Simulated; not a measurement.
`O[AsH]CS`. The species carries charge 0 and has multiplicity 1. The structure was optimised at the PBE0-D4/def2-TZVP level. It is one conformer, not always the lowest.

```xyz
9

O     1.794   -0.607    0.643
As    0.037   -0.810    0.963
C    -0.584    0.681   -0.168
S    -0.510    0.236   -1.915
H     2.070   -1.285    0.021
H     0.085    0.020    2.247
H     0.107    1.515   -0.041
H    -1.585    1.006    0.121
H    -1.414   -0.756   -1.869
```

Question: What is the dipole moment at ωB97M-V/def2-TZVPP? (Estimate.)

Answer: The calculation gave: 1.45 D, with components (-1.26, -0.63, 0.36) D in this frame, pointing from negative to positive charge.

Question: And with PBE, r2SCAN, B3LYP? (Estimate.)

Answer: The calculation gave: PBE 1.28 D, r2SCAN 1.32 D, B3LYP 1.43 D.

Question: Give the Mulliken charges with ωB97M-V, r2SCAN, B3LYP in def2-TZVPP. (Best estimate.)

Answer: the program gave:
| atom | ωB97M-V | r2SCAN | B3LYP |
| --- | --- | --- | --- |
| O1 | -0.41 | -0.44 | -0.43 |
| As2 | 0.31 | 0.34 | 0.36 |
| C3 | -0.35 | -0.17 | -0.26 |
| S4 | -0.15 | -0.18 | -0.17 |
| H5 | 0.17 | 0.20 | 0.18 |
| H6 | 0.00 | -0.04 | -0.04 |
| H7 | 0.17 | 0.11 | 0.14 |
| H8 | 0.15 | 0.09 | 0.12 |
| H9 | 0.11 | 0.09 | 0.09 |

B3LYP here is the variant with VWN-RPA as its local correlation; programs differ in this.

Wall-clock times of runs on this molecule (9 atoms): PBE0-D4/def2-TZVPP single point, 3.4 s; B97M-V/def2-TZVPP single point, 10 s; wB97M-V/def2-TZVPP single point, 13 s; PBE0-D4/def2-TZVP relaxation, 47 s; PBE0-D4/def2-TZVP vibrational analysis, 2.4 min. They ran on 4 threads (processor not recorded). The program was a development build.
